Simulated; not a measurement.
Es0.5+, 98.5 electrons, occupied as [Rn] 5f9 7s2 7p1.5 (fractional occupations, a model configuration).

Method: scalar-relativistic Kohn-Sham, PBE, spin-unpolarised, spherical densities, point nucleus; computed with a radial shooting solver on a logarithmic mesh with Libxc functionals.

Energy parts (hartree):
| part | energy |
|---|---|
| total | -33830.2238 |
| kinetic | 41332.6553 |
| electron-nucleus | -87007.6498 |
| Hartree | 12384.3181 |
| exchange-correlation | -539.5474 |

Orbitals (lengths in bohr, moments of r in powers of bohr; r(max) is where P^2 peaks):
| orbital | occ. | eigenvalue (hartree) | r(max) |
|---|---|---|---|
| 1s | 2 | -5122.684 | 0.007034 |
| 2s | 2 | -986.3226 | 0.04287 |
| 2p | 6 | -794.5463 | 0.03757 |
| 3s | 2 | -255.2585 | 0.1221 |
| 3p | 6 | -202.9873 | 0.1269 |
| 3d | 10 | -163.1148 | 0.1042 |
| 4s | 2 | -68.25510 | 0.2709 |
| 4p | 6 | -51.25829 | 0.2936 |
| 4d | 10 | -36.07085 | 0.2961 |
| 4f | 14 | -20.61568 | 0.2536 |
| 5s | 2 | -16.16359 | 0.5523 |
| 5p | 6 | -10.73291 | 0.6185 |
| 5d | 10 | -5.54798 | 0.6895 |
| 5f | 9 | -0.80639 | 0.8347 |
| 6s | 2 | -2.73805 | 1.150 |
| 6p | 6 | -1.41942 | 1.384 |
| 7s | 2 | -0.38946 | 2.814 |
| 7p | 1.5 | -0.18461 | 3.816 |

The highest occupied level is 7p at -5.023 eV. Summed over all electrons, <r^2> = 101.1 bohr^2, which gives a Langevin (diamagnetic) susceptibility term of -80.1 x 10^-6 cm^3/mol.

Time and hardware: the run behind this needed 0.28 s of wall time on one thread (processor not recorded).
